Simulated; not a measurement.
Charge is removed step by step from the 6s1/2 level of Es, starting from [Rn] 5f11 7s2. All-electron calculation, Dirac Kohn-Sham, PBE, spin-unpolarised, spherical densities, point nucleus; open shells are shared between the two j in proportion to 2j + 1. Program: a radial shooting solver on a logarithmic mesh with Libxc functionals.

removed (e)  E - E(0) (eV)  eigenvalue (eV)  E minus straight line (eV)
0                    0.000          -57.821                       0.000
0.25                14.797          -60.577                      -1.092
0.5                 30.301          -63.476                      -1.477
0.75                46.544          -66.493                      -1.122
1                   63.556          -69.611                       0.000

Removing the whole electron costs 63.556 eV by Delta-SCF, against 57.821 eV from minus the eigenvalue at the starting occupation. Slater's transition state (half an electron removed) gives 63.476 eV. Integrating minus the eigenvalue over the occupation (Janak's theorem) gives 63.556 eV. The mean slope of the eigenvalue, de/dn, is 11.8 eV per electron.

Timing: 5 timed runs behind this took 0.25 to 0.26 s of wall time each (median 0.25 s), on one thread (processor not recorded).
